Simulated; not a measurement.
Program: an electronic-structure code. Geometries: PBE0-D4/def2-TZVP. ΔE: electronic, gas phase. CCSD(T)/CBS is the MP2 limit (def2-TZVPP, def2-QZVPP) plus CCSD(T) − MP2 in def2-TZVPP, frozen cores. This one scheme is used for every species. DFT in def2-TZVPP. Each species was taken in one conformer, which may not be the lowest. Close contacts that the SMILES don't draw, and that count in the energies: O···B 1.73 Å in `BC(=O)CO`; O···B 1.75 Å in `BC(C)=O`.

Consider the hydrogenolysis of a C–O bond: `BC(=O)CO` + H₂ → `BC(C)=O` + H₂O.

| level | ΔE (kJ/mol) |
| --- | --- |
| CAM-B3LYP-D4 | -96.5 |
| LC-ωPBE | -101.6 |

Problem. What does CCSD(T)/CBS give? (An estimate is asked.)

Solution. The program gave: -103.6 kJ/mol. The listed levels differ from it by 7.1, 2.0 kJ/mol.

Largest T1 diagnostic among the species: 0.017.

Leaving LDA and LC-ωPBE aside and taking each functional with its dispersion term where it has one, the values, not all of them listed here, spread over 12.4 kJ/mol, from B2PLYP to revPBE-D4. LDA lies +11.1 kJ/mol from PBE without D4. The D4 term adds +6.4 kJ/mol with B3LYP and +3.3 kJ/mol with PBE0; it sums over pairs of atoms, weighted by their polarisabilities, and B3LYP, whose exchange is more repulsive, gets the larger term.

B3LYP here is the variant with VWN-RPA as its local correlation; programs differ in this.

CCSD(T)/CBS has its own doubt, a few kJ/mol and more with outer-core shells, so smaller differences from it don't rank the levels.

Wall times of runs on species here (2 to 10 atoms): CCSD(T)/def2-QZVPP single point (2 runs), 0.15 to 1.4 s each; PBE0-D4/def2-TZVPP single point (4 runs), 0.05 to 3.9 s each; PBE0-D4/def2-TZVP relaxation (4 runs), 0.15 to 45 s each; PBE0-D4/def2-TZVP vibrational analysis (4 runs), 0.15 s to 3.2 min each. They ran on 2 threads of Arm Neoverse V1 or Arm Neoverse V2 (where recorded). Some hosts were shared with other jobs. The program was a development build.
